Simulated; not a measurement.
Reaction (formal exchange of groups at a Zn–C bond): `CS[CH2][ZnH]` + fluoromethane → `F[CH2][ZnH]` + `CSC`

Calculated with an electronic-structure code (gas phase, PBE0-D4/def2-TZVP geometries, no zero-point term in ΔE). CCSD(T)/CBS is the MP2 limit (def2-TZVPP, def2-QZVPP) plus CCSD(T) − MP2 in def2-TZVPP, frozen cores. This one scheme is used for every species. DFT in def2-TZVPP. Scalar relativity is left out up to krypton. Each species was taken in one conformer, which may not be the lowest.

`CS[CH2][ZnH]`:

```xyz
10

C     0.524   -0.783   -1.257
S     0.801    0.914   -0.744
C    -0.570    1.128    0.417
Zn   -0.260   -0.054    1.943
H    -0.448   -0.894   -1.741
H     1.304   -1.037   -1.976
H     0.590   -1.482   -0.417
H    -0.505    2.168    0.752
H    -1.526    1.019   -0.102
H     0.091   -0.980    3.124
```

`CF`:

```xyz
5

C    -0.041   -0.036   -0.027
F     0.888    0.780    0.577
H     0.476   -0.856   -0.529
H    -0.608    0.547   -0.756
H    -0.716   -0.434    0.735
```

`F[CH2][ZnH]`:

```xyz
6

F    -0.680    0.444   -1.508
C    -0.674   -0.018   -0.183
Zn    1.180   -0.026    0.489
H    -1.130   -1.014   -0.183
H    -1.333    0.638    0.395
H     2.637   -0.023    0.990
```

`CSC`:

Z-matrix (Å, degrees):
```
C
S 1 1.795
H 1 1.090 2 107.2
H 1 1.092 2 111.2 3 118.7
H 1 1.092 2 111.2 3 -118.7
C 2 1.795 1 99.4 3 -180.0
H 6 1.092 2 111.2 1 61.3
H 6 1.090 2 107.2 1 -180.0
H 6 1.092 2 111.2 1 -61.3
```

```json
{"level": "LDA (SPW92)", "ΔE (kJ/mol)": "18.4", "difference from CCSD(T)/CBS": "-2.8"}
{"level": "PBE-D4", "ΔE (kJ/mol)": "16.5", "difference from CCSD(T)/CBS": "-4.7"}
{"level": "revPBE-D4", "ΔE (kJ/mol)": "17.1", "difference from CCSD(T)/CBS": "-4.1"}
{"level": "PBE0-D4", "ΔE (kJ/mol)": "18.3", "difference from CCSD(T)/CBS": "-2.9"}
{"level": "r2SCANh-D4", "ΔE (kJ/mol)": "19.0", "difference from CCSD(T)/CBS": "-2.2"}
{"level": "B2PLYP", "ΔE (kJ/mol)": "16.1", "difference from CCSD(T)/CBS": "-5.1"}
{"level": "r2SCAN", "ΔE (kJ/mol)": "17.6", "difference from CCSD(T)/CBS": "-3.6"}
{"level": "BHLYP", "ΔE (kJ/mol)": "13.0", "difference from CCSD(T)/CBS": "-8.2"}
{"level": "CAM-B3LYP", "ΔE (kJ/mol)": "10.9", "difference from CCSD(T)/CBS": "-10.3"}
{"level": "RPA@PBE/def2-TZVPP", "ΔE (kJ/mol)": "19.3", "difference from CCSD(T)/CBS": "-1.9"}
{"level": "CCSD(T)/CBS", "ΔE (kJ/mol)": "21.2", "difference from CCSD(T)/CBS": "0"}
```

(1) What do rigid-rotor, harmonic-oscillator terms from PBE0-D4/def2-TZVP frequencies (298.15 K, 1 bar) make of the CCSD(T)/CBS value? (Best estimate.)

Largest T1 diagnostic among the species: 0.014.

Answers

(1) The program gave: ΔZPE = -0.1 kJ/mol, ΔH = +20.1 kJ/mol, ΔS = 2 J/(mol·K), ΔG = +19.6 kJ/mol.

The D4 term adds +5.5 kJ/mol with B3LYP and +3.0 kJ/mol with PBE0; it sums over pairs of atoms, weighted by their polarisabilities, and B3LYP, whose exchange is more repulsive, gets the larger term. Leaving LDA and LC-ωPBE aside and taking each functional with its dispersion term where it has one, the values, not all of them listed here, spread over 6.6 kJ/mol, from CAM-B3LYP-D4 to PBE-QIDH. LDA lies +5.3 kJ/mol from PBE without D4. In def2-TZVPP, CCSD(T) changes the Hartree–Fock value by +7.4 kJ/mol (the triples alone add +2.0 kJ/mol) and MP2 by +11.6 kJ/mol.

B3LYP here is the variant with VWN-RPA as its local correlation; programs differ in this.

Wall-clock times of runs on species here (5 to 10 atoms): revPBE-D4/def2-TZVPP single point (4 runs), 0.55 to 1.9 s each on 2 to 4 threads; LC-wPBE/def2-TZVPP single point (2 runs), 1.8 to 2.5 s each on 2 to 4 threads; PBE0-D4/def2-TZVPP single point (4 runs), 0.55 to 3 s each on 2 to 4 threads; MP2/def2-QZVPP single point, 12 s on 2 threads; PBE0-D4/def2-TZVP relaxation (4 runs), 4.2 to 25 s each on 2 to 4 threads; PBE0-D4/def2-TZVP vibrational analysis (4 runs), 7.5 to 92 s each on 2 to 4 threads. They ran on Arm Neoverse V2 or Intel Xeon Platinum 8175M (where recorded). Some hosts were shared, so the times are rough. The program was a development build.
